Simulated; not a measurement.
input.yaml

```yaml
crystal:
  periodic: [false, false, false]
  atoms:
    - { symbol: O, position_ang: [-0.8961, 0.6627, -1.5439] }
    - { symbol: C, position_ang: [-0.8322, 0.6861, -0.3427] }
    - { symbol: As, position_ang: [0.885, 0.4052, 0.4494] }
    - { symbol: O, position_ang: [0.9616, -1.3808, 0.0626] }
    - { symbol: H, position_ang: [-1.6979, 0.8252, 0.2699] }
    - { symbol: H, position_ang: [0.2954, 0.1887, 1.878] }
    - { symbol: H, position_ang: [1.3455, -1.455, -0.819] }
basis:
  gaussian: { orbitals: def2-SVP }
hamiltonian:
  xc: pbe
relax:
  f_tol: 0.015
  max_steps: 40
output:
  orbitals: {}
```

Launched with:

```bash
$ dft run input.yaml --threads 1 --pin off --max-ram 2048MiB --backend cpu --events-out ev --progress --plain --runs-dir out
```

Hardware: 1 thread of Intel(R) Xeon(R) Platinum 8488C (Sapphire Rapids), on a shared host.

Roughly how long does this run take, and how much memory?

23 s, with a peak of 0.13 GiB, for 13 ionic steps.
